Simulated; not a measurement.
Ionisation ladder of iridium, from Ir58+ to Ir61+. Each ion is in the ground configuration listed by NIST, and IE = E(next ion) - E(this ion). Calculated with a radial shooting solver on a logarithmic mesh with Libxc functionals: Dirac Kohn-Sham, PBEsol, spin-unpolarised, spherical densities, point nucleus; open shells are shared between the two j in proportion to 2j + 1.

species  configuration  IE, Delta-SCF (eV)  -e(HOMO) (eV)   HOMO  <r> HOMO (bohr)  IE, NIST (eV)    kind  error (eV)
Ir58+         [Ar] 3d1              5856.2         5743.1  3d5/2            0.159           5910  theory       -53.8
Ir59+             [Ar]              6468.7         6260.0  3p3/2            0.179           6315  theory      +153.7
Ir60+     [Ne] 3s2 3p5              6601.6         6391.1  3p3/2            0.178           6441  theory      +160.6
Ir61+     [Ne] 3s2 3p4              6735.0         6522.6  3p3/2            0.178           6580  theory      +155.0

Reference values: NIST Atomic Spectra Database (exp. = measured, semi-emp. = semi-empirical, theory = theoretical value adopted there). The ionisation energy per charge of the ion left behind rises most, in proportion, at Ir59+ ([Ar]), from 99.258 to 107.81 eV. Spin polarisation and multiplet splitting are left out, so open shells lie too high by an amount that depends on their filling. Sharing an open shell by 2j + 1 raises it above the true ground level by a part of the spin-orbit splitting, which enters the differences from NIST.

Beside tabulated values, note that spin-unpolarised runs miss the spin-polarisation part of the exchange energy of open shells.

Run times: 5 timed runs behind this took 0.06 to 3.5 s of wall time each (median 0.08 s), on one thread (processor not recorded).
